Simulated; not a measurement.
The numbers below are computed, except where a source is named.
Ionisation of Hs13+, [Rn] 5f9, to Hs14+, [Rn] 5f8, under several functionals. Scalar-relativistic Kohn-Sham, spin-polarised, spherical densities, finite nucleus; open shells are filled with parallel spins first (spin-orbit coupling, left out, can overturn this in heavy ions); a radial shooting solver on a logarithmic mesh with Libxc functionals.

functional                                      E(Hs13+) (hartree)  Exc (hartree)  IE (eV)  -e(HOMO) (eV)  <r> HOMO (bohr)  IE error (eV)
OLYP                                                   -42485.1292      -638.7952   289.91         253.16            1.116           +4.9
HCTH/407                                               -42491.6097      -645.5315   290.97         253.80            1.114           +6.0
PW91                                                   -42475.5796      -628.7771   288.88         252.70            1.119           +3.9
XLYP                                                   -42476.1901      -629.3439   288.39         252.37            1.120           +3.4
revPBE                                                 -42473.5915      -626.8607   288.72         252.51            1.118           +3.7
SOGGA                                                  -42462.3869      -615.7583   288.72         252.55            1.118           +3.7
TASK exchange with Perdew-Wang LDA correlation         -42476.3012      -620.8190   288.62         254.23            1.115           +3.6
exchange-only r2SCAN                                   -42471.6938      -619.1604   286.08         251.72            1.121           +1.1
r2SCAN                                                 -42478.0971      -625.6426   288.20         253.40            1.119           +3.2
Wu-Cohen GGA                                           -42470.2197      -623.4573   288.82         252.70            1.118           +3.8

NIST Atomic Spectra Database: 285 eV (theoretical). Closest: exchange-only r2SCAN. The Delta-SCF values span 4.89 eV, the total energies 29.22 hartree. The highest occupied level is 6p. Open shells are spherical and high-spin; term and fine-structure splittings are not resolved. Spin-orbit splitting is averaged out at the scalar-relativistic level.

Timing: 20 timed runs behind this needed 0.29 to 0.36 s of wall time each (median 0.34 s), on one thread (processor not recorded).
